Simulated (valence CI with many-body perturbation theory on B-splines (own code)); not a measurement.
# Which ion has this spectrum?

A relativistic CI+MBPT calculation for an atom or ion with 72 electrons gives these levels (eV):

```tsv
J	Parity	E	g
0	even	0.000	
1	even	20.568	1.50
4	even	24.180	1.06
2	even	24.789	1.19
3	even	25.653	1.11
2	even	43.651	1.31
0	even	43.663	
4	even	44.686	1.15
3	even	44.960	1.19
5	even	46.298	1.09
1	even	47.366	1.06
6	even	47.371	1.07
3	even	48.256	1.06
4	even	48.686	1.04
```

The energies are calculated, and their last digits are not significant.

Which is it?
A. Rf32+
B. Sg34+
C. Lr31+
D. No30+

C. Lr31+, ground level (5d3/2^4) J=0.

The run behind this took 4.5 min of wall time on one thread of Intel Xeon Platinum 8259CL (Skylake/Cascade Lake). The host was shared with other jobs.
